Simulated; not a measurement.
Molecular dynamics of C$_{3}$H$_{6}$LiO, charge +1

Input file:

```yaml
crystal:
  periodic: [false, false, false]
  atoms:
    - { symbol: Li, position_ang: [-1.588896, -0.278074, -2.795994] }
    - { symbol: C, position_ang: [0.542457, -1.257398, 0.375091] }
    - { symbol: C, position_ang: [-0.146322, -0.02548, -0.259031] }
    - { symbol: C, position_ang: [-0.065902, 1.340803, 0.462712] }
    - { symbol: O, position_ang: [-0.783447, -0.136809, -1.380823] }
    - { symbol: H, position_ang: [0.432686, -2.153402, -0.269405] }
    - { symbol: H, position_ang: [1.620564, -1.029157, 0.535524] }
    - { symbol: H, position_ang: [0.087873, -1.4494, 1.374188] }
    - { symbol: H, position_ang: [-0.625951, 2.120741, -0.092616] }
    - { symbol: H, position_ang: [-0.477225, 1.232693, 1.492055] }
    - { symbol: H, position_ang: [1.004363, 1.635482, 0.558399] }
total_charge: 1
magnetization:
  spin_polarized: true
basis:
  gaussian: { orbitals: STO-3G }
hamiltonian:
  xc: revpbe
md:
  timestep: 0.5
  n_steps: 267
  ensemble: nvt_langevin
  temperature: 2000.0
  initial_velocities: maxwell_boltzmann
  seed: 434212
  friction: 0.01
```

Launched with:

```bash
$ dft run input.yaml --threads 1 --pin off --max-ram 2048MiB --backend cpu --events-out ev --progress --plain --runs-dir out
```

It starts from a relaxed structure.

Output, in part (one step line in 9, the closing report, with atoms numbered from 0):

```
md step     0: t =     0.00 fs  T =  1818.2 K  F+E_penalty+E_count = -5386.75477424 eV  E_kin = 2.585200 eV  (25 SCF iters)
md step     9: t =     4.50 fs  T =  1427.6 K  F+E_penalty+E_count = -5386.19756603 eV  E_kin = 2.029819 eV  (28 SCF iters)
md step    18: t =     9.00 fs  T =  1444.6 K  F+E_penalty+E_count = -5386.07963993 eV  E_kin = 2.053958 eV  (28 SCF iters)
md step    27: t =    13.50 fs  T =  1275.8 K  F+E_penalty+E_count = -5385.97300626 eV  E_kin = 1.814051 eV  (28 SCF iters)
md step    36: t =    18.00 fs  T =   947.5 K  F+E_penalty+E_count = -5385.64383119 eV  E_kin = 1.347181 eV  (27 SCF iters)
md step    45: t =    22.50 fs  T =  1144.8 K  F+E_penalty+E_count = -5385.84934831 eV  E_kin = 1.627731 eV  (28 SCF iters)
md step    54: t =    27.00 fs  T =  1074.6 K  F+E_penalty+E_count = -5385.78764415 eV  E_kin = 1.527880 eV  (28 SCF iters)
md step    63: t =    31.50 fs  T =  1337.8 K  F+E_penalty+E_count = -5385.98171299 eV  E_kin = 1.902235 eV  (27 SCF iters)
md step    72: t =    36.00 fs  T =  1305.4 K  F+E_penalty+E_count = -5385.90519593 eV  E_kin = 1.856079 eV  (28 SCF iters)
md step    81: t =    40.50 fs  T =  1189.8 K  F+E_penalty+E_count = -5385.48172633 eV  E_kin = 1.691667 eV  (28 SCF iters)
md step    90: t =    45.00 fs  T =  1282.1 K  F+E_penalty+E_count = -5385.68971483 eV  E_kin = 1.822933 eV  (29 SCF iters)
md step    99: t =    49.50 fs  T =  1081.6 K  F+E_penalty+E_count = -5385.32570455 eV  E_kin = 1.537954 eV  (29 SCF iters)
md step   108: t =    54.00 fs  T =  1152.4 K  F+E_penalty+E_count = -5385.28216731 eV  E_kin = 1.638536 eV  (29 SCF iters)
md step   117: t =    58.50 fs  T =  1506.8 K  F+E_penalty+E_count = -5385.60169577 eV  E_kin = 2.142408 eV  (28 SCF iters)
md step   126: t =    63.00 fs  T =  1557.6 K  F+E_penalty+E_count = -5385.44421158 eV  E_kin = 2.214724 eV  (30 SCF iters)
md step   135: t =    67.50 fs  T =  1597.1 K  F+E_penalty+E_count = -5385.39713937 eV  E_kin = 2.270892 eV  (29 SCF iters)
md step   144: t =    72.00 fs  T =  1792.4 K  F+E_penalty+E_count = -5385.65155565 eV  E_kin = 2.548480 eV  (28 SCF iters)
md step   153: t =    76.50 fs  T =  1904.2 K  F+E_penalty+E_count = -5385.36020546 eV  E_kin = 2.707526 eV  (29 SCF iters)
md step   162: t =    81.00 fs  T =  1731.5 K  F+E_penalty+E_count = -5384.98333958 eV  E_kin = 2.462009 eV  (28 SCF iters)
md step   171: t =    85.50 fs  T =  1861.5 K  F+E_penalty+E_count = -5385.20397760 eV  E_kin = 2.646851 eV  (28 SCF iters)
md step   180: t =    90.00 fs  T =  1656.2 K  F+E_penalty+E_count = -5385.05879006 eV  E_kin = 2.354863 eV  (29 SCF iters)
md step   189: t =    94.50 fs  T =  1449.9 K  F+E_penalty+E_count = -5384.88761594 eV  E_kin = 2.061489 eV  (29 SCF iters)
md step   198: t =    99.00 fs  T =  1600.4 K  F+E_penalty+E_count = -5385.15450621 eV  E_kin = 2.275503 eV  (30 SCF iters)
md step   207: t =   103.50 fs  T =  1460.2 K  F+E_penalty+E_count = -5385.47379636 eV  E_kin = 2.076244 eV  (27 SCF iters)
md step   216: t =   108.00 fs  T =  1436.4 K  F+E_penalty+E_count = -5385.69382360 eV  E_kin = 2.042343 eV  (28 SCF iters)
md step   225: t =   112.50 fs  T =  1364.9 K  F+E_penalty+E_count = -5385.73813644 eV  E_kin = 1.940758 eV  (28 SCF iters)
md step   234: t =   117.00 fs  T =  1546.5 K  F+E_penalty+E_count = -5385.74473456 eV  E_kin = 2.198970 eV  (28 SCF iters)
md step   243: t =   121.50 fs  T =  1157.7 K  F+E_penalty+E_count = -5385.30157759 eV  E_kin = 1.646138 eV  (27 SCF iters)
md step   252: t =   126.00 fs  T =  1295.6 K  F+E_penalty+E_count = -5385.73238953 eV  E_kin = 1.842091 eV  (28 SCF iters)
md step   261: t =   130.50 fs  T =  1072.3 K  F+E_penalty+E_count = -5385.62436149 eV  E_kin = 1.524717 eV  (28 SCF iters)
md step   267: t =   133.50 fs  T =  1006.2 K  F+E_penalty+E_count = -5385.52359169 eV  E_kin = 1.430667 eV  (27 SCF iters)
Total energy: -5385.52364723 eV, -197.9143435968 hartree
Atom 0 at    -0.814751     0.211614    -2.325227 Å, force     0.070633    -0.163111    -0.418877 eV/Å
Atom 1 at     0.342681    -0.789208     1.261805 Å, force     1.418430     1.422321    -0.144884 eV/Å
Atom 2 at    -0.797484    -0.139513     0.425740 Å, force    -1.041009    -1.935969    -1.537568 eV/Å
Atom 3 at    -2.267866     0.393255     1.030996 Å, force     3.532583    -0.753677    -1.493939 eV/Å
Atom 4 at    -0.793616    -0.524226    -0.858562 Å, force    -0.089640     1.675105     1.804624 eV/Å
Atom 5 at    -0.064679    -1.144705     2.185249 Å, force    -0.865032    -1.194237     1.258242 eV/Å
Atom 6 at     1.018093    -1.503089     0.747826 Å, force    -0.982926    -0.644717    -0.550636 eV/Å
Atom 7 at     1.138469    -0.119179     1.641170 Å, force    -0.267521     1.283425    -0.065594 eV/Å
Atom 8 at    -2.903792     0.190657     0.109466 Å, force    -0.368427    -0.044432     1.526182 eV/Å
Atom 9 at    -2.302394    -0.221317     1.982179 Å, force    -1.108373     0.570565    -0.692585 eV/Å
Atom 10 at    -2.156495     1.492615     1.202105 Å, force    -0.298718    -0.215273     0.315035 eV/Å
Dipole moment:     0.073331     0.417570    -1.105731 e Å
```

The run went to its last step. The mean temperature of the second half is 24 % below the set value. A run of 0.13 ps of so small a system gives no equilibrium averages. Limits of this set-up: minimal basis, the dipole of an ion depends on the origin.

The same pairs are bonded in the first frame and the last. Pairs count as bonded within 1.25 times the sum of covalent radii (0.12 Å more for H–H).

Last frame:

```xyz
11
Properties=species:S:1:pos:R:3
Li -0.815 0.212 -2.325
C 0.343 -0.789 1.262
C -0.797 -0.140 0.426
C -2.268 0.393 1.031
O -0.794 -0.524 -0.859
H -0.065 -1.145 2.185
H 1.018 -1.503 0.748
H 1.139 -0.119 1.641
H -2.904 0.191 0.110
H -2.302 -0.221 1.982
H -2.156 1.493 1.202
```

Run time: 11 min on 1 thread of Arm Neoverse V2, with other jobs on the host, peak memory 0.12 GiB.
